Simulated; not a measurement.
Reactions of CH$_{5}$BFNSi, SMILES `FCB1N[SiH2]1`.

Program: an electronic-structure code. Geometries: PBE0-D4/def2-TZVP. ΔE: electronic, gas phase. CCSD(T)/CBS is the MP2 limit (def2-TZVPP, def2-QZVPP) plus CCSD(T) − MP2 in def2-TZVPP, frozen cores. This one scheme is used for every species, atoms too. No spin–orbit coupling; open shells (•) take unrestricted orbitals. Spin–orbit coupling would lower the free atoms: a little for B, C, F, Si. One conformer a species, not always the lowest. Close contacts that the SMILES don't draw, and that count in the energies: Si···N 2.41 Å in `FC1NB[SiH2]1`.

(1) Order these by ΔE at CCSD(T)/CBS, lowest first. (Best estimate.)
A. `FCB1N[SiH2]1` + H–F → `FB1N[SiH2]1` + `CF`
B. `FCB1N[SiH2]1` → B• + C• + F• + 5 H• + N• + Si•
C. `FCB1N[SiH2]1` → `FC1NB[SiH2]1`
D. `FCB1N[SiH2]1` → `[CH2]` (triplet) + `FB1N[SiH2]1`
E. `FCB1N[SiH2]1` + `C[SiH2]S[SiH3]` → `C[SiH2]B1N[SiH2]1` + `FCS[SiH3]`
F. `FCB1N[SiH2]1` → `FBC1N[SiH2]1`
G. `FCB1N[SiH2]1` + `NB(N)O` → `NB(O)NCF` + `B1N[SiH2]1`
H. `FCB1N[SiH2]1` → `C[Si]1(F)BN1`

Largest T1 diagnostic: 0.014, for `B1N[SiH2]1`.

## Answers

(1) H (-253.5 kJ/mol), A (-117.2 kJ/mol), F (-70.5 kJ/mol), C (+12.2 kJ/mol), G (+22.2 kJ/mol), E (+110.3 kJ/mol), D (+260.7 kJ/mol), B (+3623.2 kJ/mol).

Wall-clock times of runs on species here (2 to 13 atoms): PBE0-D4/def2-TZVPP single point (14 runs), 0.15 to 4 s each; CCSD(T)/def2-TZVPP single point (14 runs), 0.25 s to 3.6 min each. They ran on 2 to 4 threads of various AMD EPYC, Arm Neoverse and Intel Xeon processors (where recorded). Some hosts were shared, so the times are rough. The program was a development build.
